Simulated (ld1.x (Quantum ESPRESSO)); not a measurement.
## Building the TM potential for uranium (PBE, scalar-relativistic).

ld1.x (Quantum ESPRESSO) 7.5 was run on this input:

```
&input
   title='U', zed=92., rel=1, dft='PBE', iswitch=3,
   config='[Rn] 5f2.5 6d1.5 7s2 7p0',
   nld=4, rlderiv=3.90, eminld=-6.0, emaxld=5.0, deld=0.02
 /
 &inputp
   pseudotype=2, tm=.true., lloc=0,
   nlcc=.false.,
   file_pseudopw='U.UPF', file_wfcaegen='ae.wfc', file_wfcncgen='nc.wfc', file_beta='beta', file_chi='chi'
 /
4
6P  2  1   6.00   0.00  1.70  1.70  0.0
6D  3  2   1.50   0.00  3.60  3.60  0.0
5F  4  3   2.50   0.00  1.65  1.65  0.0
6S  1  0   2.00   0.00  2.55  2.55  0.0
 &test
   configts(1)='5f2.5 6s2 6p6 6d1.5 7s2 7p0'
 /
```

Command:

```bash
ld1.x < U.in > U.out
```

Resulting log (shortened: banner, matrices, multipoles, cross overlaps and the repeated all-electron block are left out):

```
[... start of the log left out ...]

     Computing logarithmic derivative in   3.89417
     Computing the partial wave expansion
       no projector for channel:   0
     R is outside the sphere for l=    1 j= 0.00
     R is outside the sphere for l=    2 j= 0.00
     R is outside the sphere for l=    3 j= 0.00

     ---------------------- Testing the pseudopotential ----------------------

     U
     scalar relativistic calculation

     atomic number is 92.00   valence charge is 14.00
     dft =PBE   lsd =0 sic =0 latt =0  beta=0.20 tr2=1.0E-14
     mesh =1291 r(mesh) =  99.80432 xmin = -7.00 dx = 0.01250

     n l     nl             e AE (Ry)        e PS (Ry)    De AE-PS (Ry)
     4 3     5F   1( 2.50)       -0.35313       -0.00000       -0.35313  !
     1 0     6S   1( 2.00)       -3.61844       -0.00000       -3.61844  !
     2 1     6P   1( 6.00)       -1.78362       -0.02161       -1.76201  !
     3 2     6D   1( 1.50)       -0.19940       -0.00000       -0.19940  !
     2 0     7S   1( 2.00)       -0.32500       -0.00000       -0.32500  !
     3 1     7P   1( 0.00)       -0.08753       -0.08753        0.00000

     eps = 3.0E-01  iter =201

     Etot =  -55958.071974 Ry,  -27979.035987 Ha, -761348.355034 eV
     Etotps =    -4.609734 Ry,      -2.304867 Ha,     -62.718620 eV

     Ekin =      33.044991 Ry,      16.522496 Ha,     449.600009 eV
     Encl =     -39.883228 Ry,     -19.941614 Ha,    -542.638961 eV
     Ehrt =       5.350938 Ry,       2.675469 Ha,      72.803224 eV
     Ecxc =      -3.122435 Ry,      -1.561217 Ha,     -42.482892 eV

     ---------------------- End of pseudopotential test ----------------------
```

The run took about 2.5 s on one core of a shared server CPU.
